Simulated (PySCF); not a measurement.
C7H9PSi.
Bonds: C1–C2 (triple), C2–P3, P3–C4, C4–C5, C4–C6 (double), C6–C7, C7–C8 (double), C8–Si9, P3–C8. Hydrogens: H10 on C1; H11, H12, H13 on C5; H14 on C6; H15 on C7; H16, H17, H18 on Si9.

The same species was optimised twice, with GFN2-xTB and with PBE0-D3(BJ)/def2-SVP (PySCF), and the same property calculations (PySCF, gas phase) were run on both structures.

```tsv
coordinate	GFN2-xTB	PBE0-D3(BJ)/def2-SVP	change
P3–C8 (Å)	1.829	1.811	-0.018
C7–C8 (Å)	1.350	1.365	+0.015
C8–Si9 (Å)	1.875	1.861	-0.014
C1≡C2 (Å)	1.203	1.216	+0.013
P3–C4 (Å)	1.832	1.819	-0.013
C4–C6 (Å)	1.346	1.359	+0.013
C6–C7 (Å)	1.440	1.452	+0.012
C4–C5 (Å)	1.489	1.488	-0.001
C2–P3 (Å)	1.762	1.761	-0.001
C2–P3–C8 (°)	98.5	105.7	+7.2
C2–P3–C4 (°)	97.7	104.3	+6.6
P3–C8–Si9 (°)	123.1	126.2	+3.1
C4–P3–C8 (°)	89.9	92.5	+2.6
P3–C4–C6 (°)	109.9	107.9	-2.0
P3–C8–C7 (°)	109.2	107.2	-2.0
C7–C8–Si9 (°)	127.6	126.2	-1.4
P3–C4–C5 (°)	122.6	123.8	+1.2
```

Rotational constants: A = 1730, B = 966.1, C = 713.4 MHz (GFN2-xTB) against A = 1633, B = 980.0, C = 675.5 MHz (PBE0-D3(BJ)/def2-SVP). Point groups within 0.08 Å: C1 and C1.

On the GFN2-xTB structure: HOMO (eV) -6.67 [PBE0/pcSseg-1]; LUMO (eV) -1.47 [PBE0/pcSseg-1]; dipole (D) 1.64 [PBE0/pcSseg-1]; GIAO shielding of C1 (ppm) 84.9 [PBE0/pcSseg-1]; GIAO shielding of C2 (ppm) 105.7 [PBE0/pcSseg-1]; GIAO shielding of P3 (ppm) 350.7 [PBE0/pcSseg-1]; GIAO shielding of C4 (ppm) 15.1 [PBE0/pcSseg-1]; GIAO shielding of C5 (ppm) 167.0 [PBE0/pcSseg-1]; GIAO shielding of C6 (ppm) 43.9 [PBE0/pcSseg-1]; GIAO shielding of C7 (ppm) 27.6 [PBE0/pcSseg-1]; GIAO shielding of C8 (ppm) 39.4 [PBE0/pcSseg-1].

Task: What do these properties become on the PBE0-D3(BJ)/def2-SVP structure?

Result: 
```
                                    property          level  on GFN2-xTB  on PBE0-D3(BJ)/def2-SVP  change
                                   HOMO (eV)  PBE0/pcSseg-1        -6.67                    -6.74   -0.07
                                   LUMO (eV)  PBE0/pcSseg-1        -1.47                    -1.56   -0.09
                                  dipole (D)  PBE0/pcSseg-1         1.64                     1.73   +0.09
energy, GFN2-xTB geometry as zero (kcal/mol)  PBE0/pcSseg-1          0.0                     -2.1    -2.1
                  GIAO shielding of C1 (ppm)  PBE0/pcSseg-1         84.9                     75.0    -9.9
                  GIAO shielding of C2 (ppm)  PBE0/pcSseg-1        105.7                    107.9    +2.2
                  GIAO shielding of P3 (ppm)  PBE0/pcSseg-1        350.7                    332.9   -17.8
                  GIAO shielding of C4 (ppm)  PBE0/pcSseg-1         15.1                     16.6    +1.5
                  GIAO shielding of C5 (ppm)  PBE0/pcSseg-1        167.0                    166.1    -0.9
                  GIAO shielding of C6 (ppm)  PBE0/pcSseg-1         43.9                     43.1    -0.8
                  GIAO shielding of C7 (ppm)  PBE0/pcSseg-1         27.6                     26.5    -1.1
                  GIAO shielding of C8 (ppm)  PBE0/pcSseg-1         39.4                     43.9    +4.5
```

The heavy atoms differ by 0.131 Å rms after alignment. Among bonds between heavy atoms P3–C8 changes most (-0.018 Å). Changes are differences of the printed values. Neither structure is proved a minimum here.

Wall time of the runs with 18 atoms in the input: PBE0/pcSseg-1 NMR shielding (2 runs), 38 to 41 s each; PBE0-D3(BJ)/def2-SVP geometry optimisation, 2 min. They ran on one thread of Arm Neoverse V1 (where recorded). This isn't a like-for-like benchmark. Some hosts were shared, so the times are rough.
